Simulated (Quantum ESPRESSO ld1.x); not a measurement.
Species: Fe4+. Configuration: [Ar] 3d4 (the NIST ground configuration).

Method: scalar-relativistic Kohn-Sham, LDA (Slater exchange, VWN5 correlation), spin-polarised, spherical densities, point nucleus; open shells are filled with parallel spins first; computed with ld1.x of Quantum ESPRESSO 7.5.

Energy parts (eV):
total: -34455.24
kinetic: 34855.88
electron-nucleus: -81147.16
Hartree: 13242.99
exchange-correlation: -1406.95

Orbitals (lengths in bohr, moments of r in powers of bohr):
| orbital | occ. | eigenvalue (eV) | <r^2> | <1/r> | <r> |
|---|---|---|---|---|---|
| 1s up | 1 | -7043.57 | 0.004611 | 25.93 | 0.05856 |
| 1s down | 1 | -7043.55 | 0.004611 | 25.93 | 0.05856 |
| 2s up | 1 | -880.342 | 0.08465 | 5.541 | 0.2677 |
| 2s down | 1 | -877.793 | 0.08434 | 5.552 | 0.2673 |
| 2p up | 3 | -760.079 | 0.06850 | 5.444 | 0.2361 |
| 2p down | 3 | -758.111 | 0.06817 | 5.454 | 0.2355 |
| 3s up | 1 | -153.913 | 0.7273 | 1.784 | 0.7952 |
| 3s down | 1 | -148.864 | 0.7349 | 1.774 | 0.7991 |
| 3p up | 3 | -119.763 | 0.8021 | 1.660 | 0.8279 |
| 3p down | 3 | -114.831 | 0.8151 | 1.647 | 0.8341 |
| 3d up | 4 | -65.5235 | 1.022 | 1.392 | 0.9113 |
| 3d down | 0 | -60.7424 | 1.080 | 1.368 | 0.9339 |

The highest occupied level is 3d up at -65.523 eV. Summed over all electrons, <r^2> = 10.99 bohr^2, which gives a Langevin (diamagnetic) susceptibility term of -8.7 x 10^-6 cm^3/mol.

The run behind this took 0.72 s of wall time on one thread (processor not recorded).
